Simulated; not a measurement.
Reaction (redistribution): `OC[O][SnH3]` + `[SiH3]Cl` → `[Cl][SnH3]` + `OCO[SiH3]`

Program: an electronic-structure code. Geometries: PBE0-D4/def2-TZVP. ΔE: electronic, gas phase. CCSD(T)/CBS is the MP2 limit (def2-TZVPP, def2-QZVPP) plus CCSD(T) − MP2 in def2-TZVPP, frozen cores. This one scheme is used for every species. DFT in def2-TZVPP. B3LYP here is the variant with VWN-RPA as its local correlation; programs differ in this. Elements past krypton have def2 core potentials. For Sn outer-core shells are correlated without core-valence functions, which leaves a few kJ/mol of doubt a bond. Each species was taken in one conformer, which may not be the lowest.

```
             level  ΔE (kJ/mol)  difference from CCSD(T)/CBS
            PBE-D4        -60.0                          3.8
         r2SCAN-D4        -65.8                         -2.0
           PBE0-D4        -66.6                         -2.8
          B3LYP-D4        -69.1                         -5.3
           ωB97X-V        -66.8                         -3.0
           ωB97M-V        -68.2                         -4.4
            B2PLYP        -67.7                         -3.9
               PBE        -60.4                          3.4
            r2SCAN        -65.9                         -2.1
              PBE0        -67.0                         -3.2
             B3LYP        -70.0                         -6.2
     HF/def2-TZVPP        -84.5                        -20.7
    MP2/def2-TZVPP        -64.2                         -0.4
SCS-MP2/def2-TZVPP        -65.8                         -2.0
   CCSD/def2-TZVPP        -68.0                         -4.2
CCSD(T)/def2-TZVPP        -64.9                         -1.1
     HF/def2-QZVPP        -84.6                        -20.8
    MP2/def2-QZVPP        -63.6                          0.2
SCS-MP2/def2-QZVPP        -65.4                         -1.6
      HF/CBS(def2)        -84.6                        -20.8
     MP2/CBS(def2)        -63.1                          0.7
    CCSD/CBS(def2)        -67.0                         -3.2
       CCSD(T)/CBS        -63.8                            0
```

Largest T1 diagnostic among the species: 0.013.

From PBE to PBE0 (25 % exact exchange), in def2-TZVPP and without D4, ΔE moves by −6.6 kJ/mol. In def2-TZVPP, CCSD(T) changes the Hartree–Fock value by +19.6 kJ/mol (the triples alone add +3.2 kJ/mol) and MP2 changes it by +20.3 kJ/mol.

CCSD(T)/CBS has its own doubt, a few kJ/mol and more with outer-core shells, so smaller differences from it don't rank the levels.

Wall-clock times of runs on species here (5 to 10 atoms): PBE-D4/def2-TZVPP single point (4 runs), 1.1 to 3.2 s each; B3LYP-D4/def2-TZVPP single point (4 runs), 1.4 to 5 s each; wB97X-V/def2-TZVPP single point (4 runs), 2.9 to 10 s each; MP2/def2-QZVPP single point (3 runs), 4.4 to 26 s each; PBE0-D4/def2-TZVP relaxation (4 runs), 5.5 to 27 s each; CCSD(T)/def2-TZVPP single point (4 runs), 2.6 s to 2.1 min each. They ran on 2 to 4 threads of Arm Neoverse V1 or Intel Xeon Platinum 8581C (where recorded). Some hosts were shared, and the program was a development build.
